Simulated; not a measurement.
# A geometry optimisation of C3H3GaMg with BLYP-D3(BJ)/def2-SVP

The starting geometry of this gas-phase singlet was optimised with GFN2-xTB.

```xyz
8

C     1.8487   -1.7492   -2.3854
C     0.7795   -1.1372   -2.0505
C    -0.4350   -1.2902   -1.4174
Ga    0.4772   -3.3645   -1.6529
Mg    0.3912    0.1324   -0.1313
H     2.8026   -1.4172   -2.7557
H    -1.3066   -1.1056   -2.0610
H     1.6287    0.9373    0.6035
```

**Question.** Predict what becomes of its bonds when it is optimised with BLYP-D3(BJ)/def2-SVP.

**Answer.** A bond breaks, giving a structure given below by its coordinates. Distances that change by over a tenth: C2–Ga4 (2.28 → 2.57 Å), C3–Ga4 (2.28 → 3.32 Å). Contacts that open: C2–Mg5 (2.33 → 2.92 Å).

The energy falls by 0.67 eV over 22 steps:

```
step  E − E(last) (eV)
   1             0.673
   3             0.312
   6             0.073
   8             0.014
  10             0.007
  13             0.003
  15             0.002
  17             0.000
  20             0.000
  22             0.000
```

Final geometry (Å):

```
atom    x (Å)    y (Å)    z (Å)
   C   1.7366  -2.1437  -2.6776
   C   0.7843  -1.3186  -2.2814
   C  -0.1967  -0.6896  -1.6284
  Ga   1.2752  -3.6516  -1.3131
  Mg   0.3899   0.3454   0.0810
   H   2.4939  -1.9589  -3.4533
   H  -1.2185  -0.7402  -2.0505
   H   0.9217   1.1631   1.4728
```

Frequencies at the end are all real (lowest 25 cm⁻¹). Run with an electronic-structure code, 41 s on 2 threads of Arm Neoverse V1, on a shared host.
